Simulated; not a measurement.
Values are calculated unless marked as measured or tabulated.
Species: Np74+. Configuration: [Ar] 3d1.

Level of theory: non-relativistic Kohn-Sham, LB94 model potential, spin-polarised, spherical densities, point nucleus; open shells are filled with parallel spins first (spin-orbit coupling, left out, can overturn this in heavy ions); relativity is left out, which matters for an element this heavy (a radial shooting solver on a logarithmic mesh with Libxc functionals).

Energy parts (eV):
kinetic: 540815.14
electron-nucleus: -1127395.26
Hartree: 51825.36
(The LB94 potential has no energy functional, so no total or exchange-correlation energy is given.)

Orbitals (lengths in bohr, moments of r in powers of bohr; <r^-3> diverges for s and p1/2; r(max) is where P^2 peaks):
orbital,occ.,eigenvalue (eV),r(max),<r^-3>,<r>
1s up,1,-109145.6,0.01080,-,0.01625
1s down,1,-109145.9,0.01080,-,0.01625
2s up,1,-23911.93,0.05813,-,0.06734
2s down,1,-23911.15,0.05813,-,0.06732
2p up,3,-23402.10,0.04497,29640,0.05676
2p down,3,-23402.35,0.04497,29650,0.05675
3s up,1,-9743.650,0.1517,-,0.1591
3s down,1,-9734.359,0.1517,-,0.1591
3p up,3,-9534.545,0.1413,7740,0.1496
3p down,3,-9524.469,0.1414,7730,0.1497
3d up,1,-9206.354,0.1083,1437,0.1279
3d down,0,-9196.866,0.1082,1438,0.1279

The highest occupied level is 3d up at -9206.4 eV. Summed over all electrons, <r^2> = 0.2657 bohr^2, which gives a Langevin (diamagnetic) susceptibility term of -0.21 x 10^-6 cm^3/mol. For comparison, the ionisation energy in NIST's Atomic Spectra Database is 9450 eV (theoretical). In exact Kohn-Sham theory the highest level is minus the ionisation energy; the functional's error, spin-orbit coupling or QED terms that a run lacks, the filling of open shells and the uncertainty of a tabulated value can all part the two.

Time and hardware: the run behind this took 0.19 s of wall time on one thread (processor not recorded).
